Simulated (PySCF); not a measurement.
C₇H₉FO.
Structure used (PBE0-D3(BJ)/def2-SVP), in Å, numbered top down from 1:
```
atom  x, y, z in Å
O1    -0.7658    1.4839    2.0619
C2    -0.4387    0.9899    1.0174
C3    -1.2781    0.0538    0.1483
C4    -0.2945   -0.3420   -0.9547
C5     0.8121   -1.2167   -0.3434
C6     1.6178   -0.2169    0.5275
C7     0.8925    1.1318    0.2997
C8     0.4489    0.9815   -1.1568
F9     1.5081    0.8612   -2.0179
H10   -2.1425    0.6206   -0.2379
H11   -1.6763   -0.7880    0.7343
H12   -0.7602   -0.7559   -1.8591
H13    0.3939   -2.0516    0.2373
H14    1.4433   -1.6455   -1.1336
H15    2.6566   -0.1323    0.1807
H16    1.6452   -0.4863    1.5928
H17    1.4574    2.0275    0.5825
H18   -0.1947    1.8025   -1.5161
```

All values: CAM-B3LYP/def2-SVPD (PySCF, non-relativistic), on one gas-phase PBE0-D3(BJ)/def2-SVP geometry that isn't relaxed in the solvent. The solvent is an IEF-PCM continuum (cavity from Bondi-type radii × 1.2). The model holds no explicit solvent molecules, cavitation or dispersion.

Gas phase at CAM-B3LYP/def2-SVPD: HOMO -8.74 eV, LUMO 0.35 eV, dipole 2.28 D.

Q: What does the continuum do to the energy, the frontier levels and the dipole at CAM-B3LYP/def2-SVPD in benzene and water?

A: 
```json
{"solvent": "benzene", "ε": "2.271", "E(solvent) − E(gas) (kJ/mol)": "-13.80", "polarisation term (kJ/mol)": "-14.91", "distortion of the solute (kJ/mol)": "1.11", "HOMO (eV)": "-8.74", "LUMO (eV)": "0.39", "dipole (D)": "2.61"}
{"solvent": "water", "ε": "78.36", "E(solvent) − E(gas) (kJ/mol)": "-30.44", "polarisation term (kJ/mol)": "-36.10", "distortion of the solute (kJ/mol)": "5.66", "HOMO (eV)": "-8.79", "LUMO (eV)": "0.42", "dipole (D)": "3.02"}
```

The first energy column is the sum of the next two and covers electrostatics alone. From benzene to water the lowering changes by a factor 2.21, Onsager's factor (ε − 1)/(2ε + 1) by 2.14 and ε itself by 34.5.

Q: Which radius a makes the point-dipole formula ΔE = −[(ε − 1)/(2ε + 1)]·μ²/a³ give the value in water, with the gas-phase dipole?

A: μ = 0.896 au and |ΔE| = 0.01160 Eh give a = 1.71 Å; the farthest nucleus lies 2.77 Å from the centroid of the nuclei, so such a sphere wouldn't even hold the nuclei. The formula assumes a rigid point dipole at the centre of a sphere.

Q: Give the dipole vector in the frame of the coordinates (D, pointing from negative to positive charge), gas and water.

A: Gas (-0.28, -1.63, -1.57), solvent (-0.49, -2.08, -2.14). Its length changes by +33 % and its direction by 3°.

Q: How does the static polarisability (CAM-B3LYP/def2-SVPD, frozen core, with the continuum's full static response) change?

A: 
| medium | isotropic (au) | principal values (au) | ⟨r²⟩ of the electrons (bohr²) |
| --- | --- | --- | --- |
| gas | 77.2 | 70.9, 76.6, 84.1 | 986.5 |
| benzene | 88.2 | 80.7, 87.7, 96.2 | 987.0 |
| water | 105.6 | 97.0, 105.3, 114.4 | 987.6 |

The isotropic value in water is 1.37 times the gas-phase one; no cavity-field correction is applied. ⟨r²⟩ is taken about the centre of nuclear charge.

Rough CPU time on one thread of a shared machine: about 80 s. This is the whole response run at CAM-B3LYP/def2-SVPD in water, SCF included.

Timing: 3 timed runs behind this (TDDFT CAM-B3LYP/def2-SVPD; inputs of 18 atoms) took 85 s to 1.7 min of wall time each, on one thread (processor not recorded).
